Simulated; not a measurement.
The numbers below are computed, except where a source is named.
Q: Valence configurations of neutral neptunium (all share [Rn]). Code: a radial shooting solver on a logarithmic mesh with Libxc functionals. Model: Dirac Kohn-Sham, PBE, spin-unpolarised, spherical densities, point nucleus; open shells are shared between the two j in proportion to 2j + 1. Order these by energy: 5f3.5 6d2.5 7s1; 5f3 6d2 7s2; 5f5 7s2; 5f3 6d2 7s1 7p1; 5f4 6d1 7s1.5 7p0.5; 5f2 6d1 7s2 7p2; 5f4 6d1 7s2; 5f5 6d1 7s1; 5f4 6d2 7s1; 5f4 6d1 7s1 7p1.

A: From the lowest, in eV above it: 5f5 7s2 0.000; 5f4 6d1 7s2 0.809; 5f4 6d1 7s1.5 7p0.5 2.388; 5f5 6d1 7s1 2.388; 5f4 6d2 7s1 2.907; 5f3 6d2 7s2 3.832; 5f3.5 6d2.5 7s1 3.935; 5f4 6d1 7s1 7p1 4.020; 5f3 6d2 7s1 7p1 7.335; 5f2 6d1 7s2 7p2 16.535. NIST lists [Rn] 5f4 6d1 7s2 as the ground configuration; this level of theory puts 5f5 7s2 lower, by 0.809 eV. The energies are those of spherical spin-averaged densities, not of single terms.

Cost: 10 timed runs behind this took 0.31 to 0.6 s of wall time each (median 0.32 s), on one thread (processor not recorded).
